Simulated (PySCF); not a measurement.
## Löwdin shares of the frontier orbitals

Species: C6H5NOS.
Cartesian coordinates in Å at the GFN2-xTB level; atoms count from 1:
```xyz
14
C6H5NOS angstrom
O      3.358   -1.487    0.437
S      3.412   -0.046    0.235
N      2.108    0.714    0.041
C      0.781    0.384   -0.003
C     -0.137    1.425   -0.190
C     -1.489    1.157   -0.243
C     -1.948   -0.146   -0.112
C     -1.045   -1.182    0.073
C      0.310   -0.929    0.128
H      0.239    2.431   -0.291
H     -2.192    1.964   -0.388
H     -3.007   -0.354   -0.154
H     -1.403   -2.197    0.174
H      1.012   -1.736    0.272
```

Level of theory: PySCF, TDDFT B3LYP/def2-SVPD, vertical, gas phase, core orbitals frozen in the response.

Frontier orbitals with the atoms that hold most of them (Löwdin shares over 4%, at most four atoms; ? is withheld):

```json
{"orbital": "LUMO+2", "ε (eV)": "-0.15", "atoms": "C4 19%, C7 18%, C6 12%, N3 12%"}
{"orbital": "LUMO+1", "ε (eV)": "-0.84", "atoms": "C8 19%, C5 19%, C6 18%, C9 18%"}
{"orbital": "LUMO", "ε (eV)": "-3.07", "atoms": "?"}
{"orbital": "HOMO", "ε (eV)": "-7.02", "atoms": "?"}
{"orbital": "HOMO-1", "ε (eV)": "-7.63", "atoms": "C9 21%, C6 20%, C5 20%, C8 20%"}
{"orbital": "HOMO-2", "ε (eV)": "-8.15", "atoms": "N3 39%, O1 34%, S2 9%, C4 6%"}
{"orbital": "HOMO-3", "ε (eV)": "-8.65", "atoms": "O1 34%, S2 29%, N3 24%, C4 5%"}
```

Question: Give the leading atoms of the HOMO.

Answer: C7 (bonded to 2 C and H) 16%; O1 (bonded to S) 15%; C4 (bonded to 2 C and N) 15%; N3 (bonded to C and S) 12%. By element: carbon 31% or more, oxygen 15%, nitrogen 12%.

Question: Which atoms hold the LUMO, and with what shares?

Answer: S2 (bonded to N and O) 33%; N3 (bonded to C and S) 21%; O1 (bonded to S) 19%; C7 (bonded to 2 C and H) 7%.

Question: The HOMO–LUMO gap is 3.95 eV. Where does the response calculation put the lowest singlet, and from which orbitals?

Answer: S1 is at 3.63 eV (f = 0.0007), 0.32 eV below the gap, made of HOMO-2→LUMO (99%). Its leading pair isn't HOMO and LUMO; the energies of that pair differ by 5.07 eV. 

Question: One configuration dominates each of S1, S2, S3 and S5. Which, and how do the shares of the two leading atoms of either orbital change from the occupied to the empty one?

Answer: 
- S1 (3.63 eV, f 0.0007), HOMO-2→LUMO (99%): N3 39% → 21%, O1 34% → 19%, S2 9% → 33%
- S2 (3.89 eV, f 0.024), HOMO-1→LUMO (91%): C9 21% → at most 8%, C6 20% → at most 8%, S2 at most 20% → 33%, N3 at most 20% → 21%
- S3 (3.95 eV, f 0.406), HOMO→LUMO (92%): C7 16% → 7%, O1 15% → 19%, S2 at most 13% → 33%, N3 12% → 21%
- S5 (5.53 eV, f 0.040), HOMO→LUMO+1 (81%): C7 16% → at most 18%, O1 15% → at most 18%, C8 at most 13% → 19%, C5 at most 13% → 19%

Löwdin shares depend on the basis, the more so with diffuse functions.

One conformer stands for the species.

Timing: the TDDFT B3LYP/def2-SVPD run behind this (14 atoms in its input) took 46 s on one thread (processor not recorded).
